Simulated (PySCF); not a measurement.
PySCF input for C₂H₉BN₂O, SMILES CCNB(N)O, PBE/def2-TZVP. Geometry: PBE0-D3(BJ)/def2-SVP. This is a generated structure with no PubChem entry under its InChIKey; it may be hypothetical. The values are those of a single conformer.

```python
import numpy as np
from pyscf import gto, scf, dft, lo
from pyscf.data import radii
from pyscf.prop.polarizability import rks as pol

mol = gto.M(
    atom='''
    C    -2.16058048   -0.84846332   -0.39614244
    C    -1.30655656    0.33523675   -0.83538220
    N    -0.34137156    0.76542768    0.14394193
    B     0.94774331    0.17790725    0.33955550
    N     1.42812375   -0.86465319   -0.49254197
    O     1.79110330    0.60928790    1.34572784
    H    -1.52497177   -1.71480268   -0.15574137
    H    -2.73806439   -0.60141813    0.50892664
    H    -2.87336605   -1.14770820   -1.18126525
    H    -0.76954019    0.07878501   -1.76511763
    H    -1.96133897    1.18141924   -1.10836035
    H    -0.72324313    1.35843634    0.86938086
    H     2.36836684   -1.21544412   -0.38786122
    H     0.89400777   -1.30981316   -1.22131961
    H     1.45616396    1.38064407    1.80710606
    ''',
    basis='def2-TZVP',
    charge=0,
    spin=0,
    max_memory=1600,
    verbose=4,
)
mf = dft.RKS(mol, xc='pbe').density_fit(auxbasis='def2-universal-jkfit')
mf.grids.level = 3
mf.conv_tol = 1e-10
mf.max_cycle = 100
mf.kernel()
mf.analyze()

# [left out here: the lines that compute and print the populations, bond orders and multipoles]
```

Output:

```
PySCF version 2.14.0

[INPUT] verbose = 4
[INPUT] num. atoms = 15
[INPUT] num. electrons = 48
[INPUT] charge = 0
[INPUT] spin (= nelec alpha-beta = 2S) = 0
[INPUT] symmetry False subgroup None
[INPUT] Mole.unit = angstrom
[INPUT] Symbol           X                Y                Z      unit          X                Y                Z       unit  Magmom
[INPUT]  1 C     -2.160580480000  -0.848463320000  -0.396142440000 AA   -4.082905377281  -1.603363301539  -0.748600717917 Bohr   0.0
[INPUT]  2 C     -1.306556560000   0.335236750000  -0.835382200000 AA   -2.469034064654   0.633505644389  -1.578643567337 Bohr   0.0
[INPUT]  3 N     -0.341371560000   0.765427680000   0.143941930000 AA   -0.645098755116   1.446448683361   0.272010825541 Bohr   0.0
[INPUT]  4 B      0.947743310000   0.177907250000   0.339555500000 AA    1.790975292289   0.336195978075   0.641666899090 Bohr   0.0
[INPUT]  5 N      1.428123750000  -0.864653190000  -0.492541970000 AA    2.698762759487  -1.633957721832  -0.930769428154 Bohr   0.0
[INPUT]  6 O      1.791103300000   0.609287900000   1.345727840000 AA    3.384694697805   1.151387262011   2.543057055803 Bohr   0.0
[INPUT]  7 H     -1.524971770000  -1.714802680000  -0.155741370000 AA   -2.881778992993  -3.240507422870  -0.294308535565 Bohr   0.0
[INPUT]  8 H     -2.738064390000  -0.601418130000   0.508926640000 AA   -5.174191808524  -1.136515552048   0.961731967095 Bohr   0.0
[INPUT]  9 H     -2.873366050000  -1.147708200000  -1.181265250000 AA   -5.429874890123  -2.168854168918  -2.232267802966 Bohr   0.0
[INPUT] 10 H     -0.769540190000   0.078785010000  -1.765117630000 AA   -1.454220200946   0.148882091621  -3.335588898341 Bohr   0.0
[INPUT] 11 H     -1.961338970000   1.181419240000  -1.108360350000 AA   -3.706393490737   2.232558801892  -2.094497508827 Bohr   0.0
[INPUT] 12 H     -0.723243130000   1.358436340000   0.869380860000 AA   -1.366731437173   2.567072640257   1.642891723339 Bohr   0.0
[INPUT] 13 H      2.368366840000  -1.215444120000  -0.387861220000 AA    4.475564690102  -2.296856506513  -0.732951480140 Bohr   0.0
[INPUT] 14 H      0.894007770000  -1.309813160000  -1.221319610000 AA    1.689429838533  -2.475188146751  -2.307959573461 Bohr   0.0
[INPUT] 15 H      1.456163960000   1.380644070000   1.807106060000 AA    2.751751076862   2.609039167805   3.414935531442 Bohr   0.0

nuclear repulsion = 237.826023898935
number of shells = 102
number of NR pGTOs = 348
number of NR cGTOs = 240
basis = def2-TZVP
ecp = {}


[settings echo left out]
init E= -291.421921574471
  HOMO = -0.289590166390045  LUMO = -0.0329383060000049  gap/eV = 6.98385
cycle= 1 E= -290.879351779079  delta_E= 0.543  |g|= 1.01  |ddm|= 2.74
  HOMO = -0.048860769733249  LUMO = 0.0298481556302939  gap/eV = 2.14178
cycle= 2 E= -290.333386847395  delta_E= 0.546  |g|= 1.91  |ddm|= 3.79
  HOMO = -0.181516322597957  LUMO = -0.00384588683985143  gap/eV = 4.83466
cycle= 3 E= -291.080104836345  delta_E= -0.747  |g|= 0.202  |ddm|= 3.13
  HOMO = -0.200527045040683  LUMO = -0.00468067892844459  gap/eV = 5.32925
cycle= 4 E= -291.085775749129  delta_E= -0.00567  |g|= 0.116  |ddm|= 0.22
  HOMO = -0.188412962354661  LUMO = -0.00224588067398912  gap/eV = 5.06586
cycle= 5 E= -291.088407857866  delta_E= -0.00263  |g|= 0.0234  |ddm|= 0.0981
  HOMO = -0.189941631618105  LUMO = -0.00247472834192664  gap/eV = 5.10123
cycle= 6 E= -291.088515649551  delta_E= -0.000108  |g|= 0.00814  |ddm|= 0.0204
  HOMO = -0.189631726263414  LUMO = -0.00249920131417625  gap/eV = 5.09214
cycle= 7 E= -291.088529485375  delta_E= -1.38e-05  |g|= 0.00188  |ddm|= 0.00653
  HOMO = -0.189718204218291  LUMO = -0.00253463295022271  gap/eV = 5.09352
cycle= 8 E= -291.088530140002  delta_E= -6.55e-07  |g|= 0.000841  |ddm|= 0.00242
  HOMO = -0.189702288688199  LUMO = -0.0025328753871996  gap/eV = 5.09314
cycle= 9 E= -291.088530274875  delta_E= -1.35e-07  |g|= 0.00024  |ddm|= 0.000731
  HOMO = -0.189705751729022  LUMO = -0.00253546293551565  gap/eV = 5.09316
cycle= 10 E= -291.088530287551  delta_E= -1.27e-08  |g|= 5.39e-05  |ddm|= 0.000243
  HOMO = -0.189709103761249  LUMO = -0.00253572999546137  gap/eV = 5.09325
cycle= 11 E= -291.088530287961  delta_E= -4.1e-10  |g|= 3.31e-05  |ddm|= 6.78e-05
  HOMO = -0.189707980217889  LUMO = -0.0025355747762994  gap/eV = 5.09322
cycle= 12 E= -291.088530288224  delta_E= -2.63e-10  |g|= 4.05e-06  |ddm|= 3.15e-05
  HOMO = -0.189707534918245  LUMO = -0.00253546098666746  gap/eV = 5.09321
cycle= 13 E= -291.088530288226  delta_E= -2.16e-12  |g|= 2.26e-06  |ddm|= 5.45e-06
  HOMO = -0.189708041615798  LUMO = -0.00253554849710724  gap/eV = 5.09322
Extra cycle  E= -291.088530288223  delta_E= 2.73e-12  |g|= 4.17e-06  |ddm|= 5.57e-06
converged SCF energy = -291.088530288223
**** SCF Summaries ****
Total Energy =                        -291.088530288223183
Nuclear Repulsion Energy =             237.826023898935460
One-electron Energy =                 -866.602759185723698
Two-electron Energy =                  337.688204998565084
[...]
pop of  3 B 1s            1.99954
pop of  3 B 2s            0.66054
pop of  3 B 3s            0.00519
pop of  3 B 4s            0.00046
pop of  3 B 5s            0.00097
pop of  3 B 2px           0.67568
pop of  3 B 2py           0.67740
pop of  3 B 2pz           0.63839
pop of  3 B 3px           0.01112
pop of  3 B 3py           0.00514
pop of  3 B 3pz           0.00679
pop of  3 B 4px           0.00172
pop of  3 B 4py           0.00136
pop of  3 B 4pz           0.00176
pop of  3 B 3dxy          0.00248
pop of  3 B 3dyz          0.00221
pop of  3 B 3dz^2         0.00494
pop of  3 B 3dxz          0.00277
pop of  3 B 3dx2-y2       0.00497
pop of  3 B 4dxy          0.00043
pop of  3 B 4dyz          0.00016
pop of  3 B 4dz^2         0.00029
pop of  3 B 4dxz          0.00065
pop of  3 B 4dx2-y2       0.00060
pop of  3 B 4f-3          0.00030
pop of  3 B 4f-2          0.00046
pop of  3 B 4f-1          0.00062
pop of  3 B 4f+0          0.00033
pop of  3 B 4f+1          0.00031
pop of  3 B 4f+2          0.00053
pop of  3 B 4f+3          0.00020
pop of  4 N 1s            1.99989
pop of  4 N 2s            1.23158
pop of  4 N 3s            0.00210
pop of  4 N 4s            0.00104
pop of  4 N 5s            0.00003
pop of  4 N 2px           1.28981
pop of  4 N 2py           1.49260
pop of  4 N 2pz           1.46163
pop of  4 N 3px           0.00400
pop of  4 N 3py           0.01051
pop of  4 N 3pz           0.01061
pop of  4 N 4px           0.00056
pop of  4 N 4py           0.00055
pop of  4 N 4pz           0.00072
pop of  4 N 3dxy          0.00090
pop of  4 N 3dyz          0.00197
pop of  4 N 3dz^2         0.00034
pop of  4 N 3dxz          0.00082
pop of  4 N 3dx2-y2       0.00061
pop of  4 N 4dxy          0.00017
pop of  4 N 4dyz          0.00022
pop of  4 N 4dz^2         0.00012
pop of  4 N 4dxz          0.00008
pop of  4 N 4dx2-y2       0.00007
pop of  4 N 4f-3          0.00036
pop of  4 N 4f-2          0.00057
pop of  4 N 4f-1          0.00038
pop of  4 N 4f+0          0.00017
pop of  4 N 4f+1          0.00036
pop of  4 N 4f+2          0.00025
pop of  4 N 4f+3          0.00023
pop of  5 O 1s            1.99993
pop of  5 O 2s            1.57326
pop of  5 O 3s            0.00353
pop of  5 O 4s            0.00092
pop of  5 O 5s            0.00002
pop of  5 O 2px           1.76174
pop of  5 O 2py           1.55900
pop of  5 O 2pz           1.60996
pop of  5 O 3px           0.00409
pop of  5 O 3py           0.00461
pop of  5 O 3pz           0.00468
pop of  5 O 4px           0.00025
pop of  5 O 4py           0.00022
pop of  5 O 4pz           0.00010
pop of  5 O 3dxy          0.00277
pop of  5 O 3dyz          0.00177
pop of  5 O 3dz^2         0.00084
pop of  5 O 3dxz          0.00289
pop of  5 O 3dx2-y2       0.00191
pop of  5 O 4dxy          0.00017
pop of  5 O 4dyz          0.00018
pop of  5 O 4dz^2         0.00006
pop of  5 O 4dxz          0.00026
pop of  5 O 4dx2-y2       0.00011
pop of  5 O 4f-3          0.00003
pop of  5 O 4f-2          0.00035
pop of  5 O 4f-1          0.00017
pop of  5 O 4f+0          0.00013
pop of  5 O 4f+1          0.00012
pop of  5 O 4f+2          0.00031
pop of  5 O 4f+3          0.00009
pop of  6 H 1s            0.87814
pop of  6 H 2s            0.00392
pop of  6 H 3s            0.00240
pop of  6 H 2px           0.00023
pop of  6 H 2py           0.00040
pop of  6 H 2pz           0.00010
pop of  7 H 1s            0.88322
pop of  7 H 2s            0.00417
pop of  7 H 3s            0.00229
pop of  7 H 2px           0.00019
pop of  7 H 2py           0.00008
pop of  7 H 2pz           0.00041
pop of  8 H 1s            0.88267
pop of  8 H 2s            0.00381
pop of  8 H 3s            0.00228
pop of  8 H 2px           0.00030
pop of  8 H 2py           0.00011
pop of  8 H 2pz           0.00032
pop of  9 H 1s            0.88945
pop of  9 H 2s            0.00406
pop of  9 H 3s            0.00245
pop of  9 H 2px           0.00026
pop of  9 H 2py           0.00012
pop of  9 H 2pz           0.00055
pop of  10 H 1s           0.88685
pop of  10 H 2s           0.00373
pop of  10 H 3s           0.00246
pop of  10 H 2px          0.00027
pop of  10 H 2py          0.00044
pop of  10 H 2pz          0.00020
pop of  11 H 1s           0.77080
pop of  11 H 2s           0.00489
pop of  11 H 3s           0.00395
pop of  11 H 2px          0.00041
pop of  11 H 2py          0.00138
pop of  11 H 2pz          0.00082
pop of  12 H 1s           0.74625
pop of  12 H 2s           0.00578
pop of  12 H 3s           0.00428
pop of  12 H 2px          0.00064
pop of  12 H 2py          0.00078
pop of  12 H 2pz          0.00072
pop of  13 H 1s           0.75573
pop of  13 H 2s           0.00457
pop of  13 H 3s           0.00400
pop of  13 H 2px          0.00040
pop of  13 H 2py          0.00096
pop of  13 H 2pz          0.00110
pop of  14 H 1s           0.64585
pop of  14 H 2s           0.00673
pop of  14 H 3s           0.00601
pop of  14 H 2px          0.00139
pop of  14 H 2py          0.00112
pop of  14 H 2pz          0.00119
 [note: PySCF takes these on meta-Lowdin orbitals]
 ** Mulliken atomic charges  **
charge of    0C =     -0.35553
charge of    1C =     -0.09624
charge of    2N =     -0.36655
charge of    3B =      0.29171
charge of    4N =     -0.51328
charge of    5O =     -0.53449
charge of    6H =      0.11481
charge of    7H =      0.10964
charge of    8H =      0.11052
charge of    9H =      0.10311
charge of   10H =      0.10606
charge of   11H =      0.21773
charge of   12H =      0.24155
charge of   13H =      0.23325
charge of   14H =      0.33771
Dipole moment(X, Y, Z, Debye): -1.47181,  0.42688, -0.30070
Mulliken charges [-0.3069 -0.136  -0.3219  0.2829 -0.5171 -0.4245  0.116   0.0954  0.1049
  0.0952  0.1019  0.1802  0.2239  0.2142  0.2918] spin [0. 0. 0. 0. 0. 0. 0. 0. 0. 0. 0. 0. 0. 0. 0.]
lowdin charges [-0.325  -0.3282  0.1437 -1.0453  0.03    0.1697  0.124   0.1189  0.1202
  0.1347  0.1299  0.1853  0.1798  0.1687  0.1937] spin [0. 0. 0. 0. 0. 0. 0. 0. 0. 0. 0. 0. 0. 0. 0.]
meta_lowdin charges [-0.3555 -0.0962 -0.3665  0.2917 -0.5133 -0.5345  0.1148  0.1096  0.1105
  0.1031  0.1061  0.2177  0.2415  0.2332  0.3377] spin [0. 0. 0. 0. 0. 0. 0. 0. 0. 0. 0. 0. 0. 0. 0.]
IAO charges [-0.4404 -0.1424 -0.4562  0.3896 -0.6227 -0.5686  0.1438  0.1392  0.1395
  0.1313  0.1359  0.2514  0.2765  0.2666  0.3564] spin [0. 0. 0. 0. 0. 0. 0. 0. 0. 0. 0. 0. 0. 0. 0.]
bond order C1-C2: Mayer 0.997, Wiberg (Lowdin) 1.314
bond order C1-N3: Mayer -0.045, Wiberg (Lowdin) 0.125
bond order C2-N3: Mayer 0.998, Wiberg (Lowdin) 1.315
bond order C2-B4: Mayer 0.027, Wiberg (Lowdin) 0.225
bond order N3-B4: Mayer 1.232, Wiberg (Lowdin) 1.581
bond order N3-N5: Mayer -0.000, Wiberg (Lowdin) 0.118
bond order B4-N5: Mayer 1.239, Wiberg (Lowdin) 1.746
bond order N3-O6: Mayer -0.007, Wiberg (Lowdin) 0.110
bond order B4-O6: Mayer 1.271, Wiberg (Lowdin) 1.909
bond order N5-O6: Mayer 0.001, Wiberg (Lowdin) 0.110
bond order C1-H7: Mayer 0.967, Wiberg (Lowdin) 0.900
bond order C1-H8: Mayer 0.964, Wiberg (Lowdin) 0.905
bond order C1-H9: Mayer 0.956, Wiberg (Lowdin) 0.904
bond order C2-H10: Mayer 0.960, Wiberg (Lowdin) 0.846
bond order C2-H11: Mayer 0.957, Wiberg (Lowdin) 0.859
bond order N3-H12: Mayer 0.924, Wiberg (Lowdin) 0.844
bond order B4-H12: Mayer 0.014, Wiberg (Lowdin) 0.127
bond order B4-H13: Mayer 0.027, Wiberg (Lowdin) 0.133
bond order N5-H13: Mayer 0.916, Wiberg (Lowdin) 0.901
bond order B4-H14: Mayer 0.019, Wiberg (Lowdin) 0.127
bond order N5-H14: Mayer 0.923, Wiberg (Lowdin) 0.909
bond order B4-H15: Mayer 0.022, Wiberg (Lowdin) 0.145
bond order O6-H15: Mayer 0.892, Wiberg (Lowdin) 0.965
dipole / D [-1.4718  0.4269 -0.3007] traceless quadrupole (Buckingham) / D A [[-3.7713 -3.6858 -2.6692]
 [-3.6858  2.8217  7.8842]
 [-2.6692  7.8842  0.9496]]
ESP charges [-0.5316  0.4514 -0.9523  0.8034 -1.0953 -0.6594  0.1443  0.1408  0.1029
 -0.0071 -0.0075  0.382   0.4275  0.4155  0.3853]
Isotropic polarizability 60.9048269634
Polarizability anisotropy 11.7497285716
```

Self-consistency was reached. The polarizabilities are in bohr³. The anisotropy that PySCF prints uses only the diagonal elements of the tensor, so it depends on the axes. Here the off-diagonal elements are not small (xy −0.44, xz 4.92, yz 5.08 bohr³), and the rotation-invariant anisotropy is considerably larger than the printed 11.75.
